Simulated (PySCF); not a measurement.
**U²⁺: excitation energy**

U²⁺ [Rn] 5f4 (high-spin determinant) → U²⁺ [Rn] 5f3 7s1 (high-spin determinant), as a difference of total energies. All numbers are calculated (PySCF 2.14, scalar relativity by spin-free X2C-1e, in cc-pVDZ-X2C (9s8p6d4f1g, 100 functions)). Correlated levels: valence: [Xe] 4f14 5d10 frozen. The calculations carry no spin-orbit coupling.

```csv
method,excitation energy (eV)
UHF,-0.419
MP2 (valence),0.286
SCS-MP2 (valence),0.087
CCSD (valence),0.222
CCSD(T) (valence),0.249
```

Question: How much does correlation contribute at CCSD(T) (valence)?

Answer: 0.249 − (-0.419) = 0.668 eV, measured against UHF.

A first-order spin-orbit estimate (lowest level to lowest level, LS coupling) adds -0.082 eV.

The basis was made for the ground configuration and has no added diffuse functions, so the excitation energy can come out too high.

The coupled-cluster amplitudes are large for the upper state (T1 above 0.03 or a double amplitude above 0.15), so a single reference is strained.

One determinant can mix LS terms or lose the atom's symmetry, so its energy needn't be that of a pure term.
